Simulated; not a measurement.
A set of 12 reactions (hydrogenolysis), with CCSD(T)/CBS values in kJ/mol:

| reaction | ΔE |
| --- | --- |
| `O=CC(O)F` + H₂ → `C=O` + `OCF` | -24.5 |
| `[F][Ge]([F])([F])[F]` + H₂ → `[F][GeH]([F])[F]` + H–F | 20.7 |
| `O=CBBr` + H₂ → `BC=O` + HBr | 69.9 |
| `[OH][Al]([SiH3])[Cl]` + H₂ → `[SiH3][AlH][Cl]` + H₂O | 125.9 |
| `F/C(Br)=C\[SiH3]` + H₂ → `F/C=C/[SiH3]` + HBr | -80.8 |
| `F[CH](F)[SnH2][SH]` + H₂ → `F[CH2][SnH2][SH]` + H–F | -88.4 |
| `C[N]1[SiH2][Al]1[CH3]` + H₂ → `C[N]1[AlH][SiH2]1` + CH₄ | -20.4 |
| `[OH][In]([Cl])[Cl]` + H₂ → `[OH][InH][Cl]` + HCl | 79.6 |
| `[F][Ga]([SH])[Cl]` + H₂ → `[SH][GaH][Cl]` + H–F | 53.1 |
| `C[Si](N)(O)[SiH3]` + H₂ → `C[SiH](O)[SiH3]` + NH₃ | 46.9 |
| `BC(=C)O[SiH2]F` + H₂ → `C=CO[SiH2]F` + BH₃ | 9.2 |
| `F[Si@H]1[GeH2][C@@H]1Cl` + H₂ → `F[SiH]1[CH2][GeH2]1` + HCl | -98.9 |

Isolated molecules relaxed with PBE0-D4/def2-TZVP; ΔE leaves out vibrations. CCSD(T)/CBS is the MP2 limit (def2-TZVPP, def2-QZVPP) plus CCSD(T) − MP2 in def2-TZVPP, frozen cores. This one scheme is used for every species. Double bonds are as drawn, so ΔE can hold a change between cis and trans. Functionals use def2-TZVPP. B3LYP here is the variant with VWN-RPA as its local correlation; programs differ in this. def2 core potentials past Kr. For Br, Ga, Ge, In, Sn outer-core shells are correlated without core-valence functions, which leaves a few kJ/mol of doubt a bond. Scalar relativity is left out up to krypton. One conformer a species, not always the lowest.

(1) Give the mean, mean absolute and largest difference (level minus CCSD(T)/CBS, kJ/mol) for: PBE-D4, B3LYP-D4, ωB97X-V, ωB97M-V, B2PLYP, r2SCAN, PBE0, B3LYP, SCS-MP2/def2-TZVPP, CCSD(T)/def2-TZVPP, MP2/def2-QZVPP, SCS-MP2/def2-QZVPP, MP2/CBS(def2), CCSD/CBS(def2). (An estimate is asked.)

The largest T1 diagnostic in the set is 0.021, for `BC=O` (customary mark 0.02).

CCSD(T)/CBS is a level of theory with its own doubt, and the functionals carry their triple-zeta basis error, so these figures describe this set and don't rank the functionals.

Answers

(1) The program gave:
| level | mean | mean absolute | largest |
| --- | --- | --- | --- |
| PBE-D4 | 4.6 | 7.1 | 19.8 |
| B3LYP-D4 | 2.3 | 4.2 | 15.2 |
| ωB97X-V | 1.1 | 4.7 | 16.4 |
| ωB97M-V | 1.5 | 3.5 | 14.0 |
| B2PLYP | -0.4 | 4.9 | 8.5 |
| r2SCAN | 5.9 | 7.0 | 20.7 |
| PBE0 | -3.5 | 5.0 | -9.0 |
| B3LYP | -3.9 | 7.0 | 12.7 |
| SCS-MP2/def2-TZVPP | 1.1 | 4.0 | 11.3 |
| CCSD(T)/def2-TZVPP | -0.2 | 3.1 | 8.0 |
| MP2/def2-QZVPP | 4.7 | 5.4 | 9.2 |
| SCS-MP2/def2-QZVPP | 1.3 | 3.3 | 8.0 |
| MP2/CBS(def2) | 4.8 | 5.7 | 9.5 |
| CCSD/CBS(def2) | -4.3 | 4.3 | -7.6 |

Wall times of runs on species here (2 to 14 atoms): PBE-D4/def2-TZVPP single point (33 runs), 0.1 to 6 s each on 2 to 4 threads, plus one NVIDIA H100 GPU for one of the runs; B97M-V/def2-TZVPP single point (27 runs), 0.15 to 25 s each on 2 to 4 threads; MP2/def2-QZVPP single point (21 runs), 4.3 to 52 s each on 2 to 4 threads, plus one NVIDIA H100 GPU for one of the runs; PBE0-D4/def2-TZVP vibrational analysis (27 runs), 0.15 s to 4.5 min each on 2 to 4 threads. They ran on various AMD EPYC, Arm Neoverse and Intel Xeon processors (where recorded). Some hosts and some GPUs were shared, and the program was a development build.
